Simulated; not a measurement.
C8H16 can be A, `C[C@@H]1CCC[C@@H](C)C1`, or B, `CC/C=C/C(C)(C)C`.

Program: an electronic-structure code. Geometries: PBE0-D4/def2-TZVP. ΔE: electronic, gas phase. CBS: MP2 limit from def2 TZ/QZ plus the TZ coupled-cluster correction, frozen cores. Functionals use def2-TZVPP. B3LYP here is the variant with VWN-RPA as its local correlation; programs differ in this. Each species was taken in one conformer, which may not be the lowest.

A:

Z-matrix (Å, degrees):
```
C
C 1 1.524
H 1 1.093 2 110.9
H 1 1.093 2 110.8 3 -119.7
H 1 1.092 2 112.4 3 120.2
C 2 1.529 1 112.3 3 177.2
C 2 1.529 1 112.2 3 -58.4
H 2 1.097 1 107.0 3 59.5
C 6 1.526 2 113.6 1 71.8
H 6 1.098 2 108.9 1 -167.7
H 6 1.096 2 109.9 1 -51.7
C 7 1.523 2 112.6 1 -72.3
H 7 1.095 2 109.9 1 51.1
H 7 1.097 2 108.7 1 167.3
C 9 1.525 6 110.0 2 54.7
C 9 1.519 6 111.1 2 178.7
H 9 1.098 6 108.4 2 -62.8
H 12 1.096 7 110.0 2 66.3
H 12 1.094 7 109.9 2 -177.2
H 15 1.095 9 109.9 6 -178.1
H 15 1.099 9 108.5 6 65.9
H 16 1.093 9 111.4 6 58.3
H 16 1.093 9 111.4 6 178.9
H 16 1.095 9 110.7 6 -61.4
```

B:

```xyz
24

C    -0.889   -0.538    3.352
C    -0.713   -1.368    2.085
C     0.058   -0.644    1.032
C    -0.410   -0.336   -0.171
C     0.298    0.401   -1.275
C     1.713    0.812   -0.889
C    -0.518    1.651   -1.618
C     0.351   -0.510   -2.504
H    -1.424   -1.099    4.123
H     0.079   -0.244    3.767
H    -1.450    0.375    3.143
H    -1.691   -1.658    1.689
H    -0.191   -2.299    2.341
H     1.069   -0.347    1.307
H    -1.428   -0.642   -0.418
H     1.712    1.477   -0.022
H     2.330   -0.057   -0.652
H     2.188    1.344   -1.718
H    -0.068    2.186   -2.459
H    -1.542    1.386   -1.897
H    -0.567    2.331   -0.764
H     0.807    0.011   -3.351
H     0.938   -1.409   -2.298
H    -0.653   -0.824   -2.804
```

Problem. Which is lower in electronic energy at CCSD(T)/CBS, and by how much? (Best estimate.)

Solution. Computed: A, by 76.1 kJ/mol.

Problem. Give E(B) − E(A) in kJ/mol with HF/def2-TZVPP, B3LYP, ωB97M-V, BLYP-D4, CCSD(T)/def2-SVP, B3LYP-D4, B2PLYP. (Estimate.)

Solution. The program gave: HF/def2-TZVPP 60.4, B3LYP 55.0, ωB97M-V 79.7, BLYP-D4 53.2, CCSD(T)/def2-SVP 83.2, B3LYP-D4 65.0, B2PLYP 64.4. None reverses the order clearly.

Largest T1 diagnostic: 0.009.

Leaving LDA and LC-ωPBE aside and taking each functional with its dispersion term where it has one, the values, not all of them listed here, spread over 39.6 kJ/mol, from BLYP-D4 to PBE-QIDH. LDA lies +33.0 kJ/mol from PBE without D4. From r2SCAN to r2SCAN0 (25 % exact exchange), in def2-TZVPP and without D4, E(B) − E(A) moves by +10.1 kJ/mol.

Wall times of runs on species here (24 atoms): LC-wPBE/def2-TZVPP single point (2 runs), 2.3 to 3.4 s each; wB97M-V/def2-TZVPP single point (2 runs), 4.2 to 4.9 s each; PBE0-D4/def2-TZVPP single point (2 runs), 1.7 to 9 s each; B97M-V/def2-TZVPP single point (2 runs), 2.6 to 11 s each; B3LYP-D4/def2-TZVPP single point (2 runs), 2.6 to 12 s each; CCSD(T)/def2-TZVPP single point (2 runs), 26 to 33 s each. They ran on one NVIDIA H100 GPU, with 4 threads of AMD EPYC 7R13. The hosts and some GPUs were shared, so the times are rough. The program was a development build.
